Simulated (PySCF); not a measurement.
## Correlation energy of At(67+) (astatine, charge +67)

Starting occupation: [Ar]. Calculation: PySCF 2.14, in an even-tempered Gaussian basis (17 s from 8.2 bohr⁻², ratio 2.6; 14 p from 11 bohr⁻², ratio 2.6; 5 d from 11 bohr⁻², ratio 2.8; 3 f from 160 bohr⁻², ratio 2.8); X2C-1e with screened-nucleus spin-orbit coupling, Gaussian nucleus. Frozen: [Ne]; 8 electrons correlated; the 58 highest virtual spinors left out.

MP2 pair energies summed by pair of shells (mhartree):

```json
{"pair": "3p3/2-3p3/2", "energy": "-207.84", "share (%)": "44.5"}
{"pair": "3p1/2-3p3/2", "energy": "-161.75", "share (%)": "34.7"}
{"pair": "3p1/2-3p1/2", "energy": "-40.03", "share (%)": "8.6"}
{"pair": "3p3/2-3s1/2", "energy": "-26.57", "share (%)": "5.7"}
{"pair": "3p1/2-3s1/2", "energy": "-15.34", "share (%)": "3.3"}
{"pair": "3s1/2-3s1/2", "energy": "-15.22", "share (%)": "3.3"}
```

Total MP2 correlation energy: -466.75 mhartree.

The virtual space was cut to 54 spinors, which keep -450.94 of the -466.75 mhartree of MP2 correlation.

| level | correlation energy (mhartree) |
| --- | --- |
| CCSD | -487.40 |
| (T) | -1.16 |
| CCSD(T) | -488.56 |

Diagnostics: T1 = 0.00012, largest double amplitude 0.030.

Problem. Is a single reference adequate?

Solution. Yes: T1 lies below 0.03 and no double amplitude reaches 0.07.

The coupled-cluster values are those of the cut space; adding the MP2 remainder, -15.81 mhartree, estimates the full space.

At this charge the one-electron X2C treatment keeps the bare 1/r₁₂, with no two-electron picture change or Breit term. The effect here is smaller than on the frozen 1s shell.
